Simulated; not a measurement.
The numbers below are computed, except where a source is named.
Rb+, configuration [Ar] 3d10 4s2 4p5 5p1 (not the ground configuration).

Level of theory: scalar-relativistic Kohn-Sham, r2SCAN, spin-polarised, spherical densities, finite nucleus; open shells are filled with parallel spins first (spin-orbit coupling, left out, can overturn this in heavy ions); meta-GGA in the generalised Kohn-Sham scheme; Fermi nuclear charge, rms radius 4.2036 fm (a radial shooting solver on a logarithmic mesh with Libxc functionals).

Energy parts (eV):
total: -81111.518
kinetic: 83074.531
electron-nucleus: -195001.682
Hartree: 33554.345
exchange-correlation: -2738.712

Orbitals (lengths in bohr, moments of r in powers of bohr; r(max) is where P^2 peaks):
orbital  occ.  eigenvalue (eV)       <r^4>   r(max)      <r>
1s up       1        -15085.20  0.00001237  0.02629  0.04030
1s down     1        -15085.03  0.00001237  0.02629  0.04030
2s up       1        -2037.525    0.002398   0.1494   0.1777
2s down     1        -2037.490    0.002397   0.1494   0.1777
2p up       3        -1805.627    0.001735   0.1197   0.1551
2p down     3        -1805.504    0.001735   0.1197   0.1551
3s up       1        -318.8714      0.1397   0.4501   0.5093
3s down     1        -318.7345      0.1395   0.4502   0.5093
3p up       3        -243.6199      0.1643   0.4461   0.5179
3p down     3        -243.4513      0.1637   0.4462   0.5178
3d up       5        -119.6501      0.2376   0.3945   0.5250
3d down     5        -119.4369      0.2349   0.3945   0.5243
4s up       1         -46.0980       8.199    1.252    1.427
4s down     1         -44.7523       8.423    1.252    1.433
4p up       3         -28.8949       15.33    1.400    1.638
4p down     2         -27.6318       15.62    1.400    1.646
4d up       0          -7.3255       221.3    2.039    2.915
5s up       0          -8.7752       576.5    3.687    4.196
5p up       1          -6.0757        1146    4.527    5.027

The highest occupied level is 5p up at -6.076 eV. The configuration is held as typed, so some empty levels lie below it. The spin density at the nucleus is 0.4282 e/bohr^3 (1s -0.3345, 2s 0.1672, 3s 0.3382, 4s 0.2573). The electron density at the nucleus is 5.576e+04 e/bohr^3 (large components only). Spin moment in Bohr magnetons: 2. Summed over all electrons, <r^2> = 54.36 bohr^2, which gives a Langevin (diamagnetic) susceptibility term of -43.1 x 10^-6 cm^3/mol.

Run time: the calculation behind this took 0.25 s (wall time) on one thread (processor not recorded).
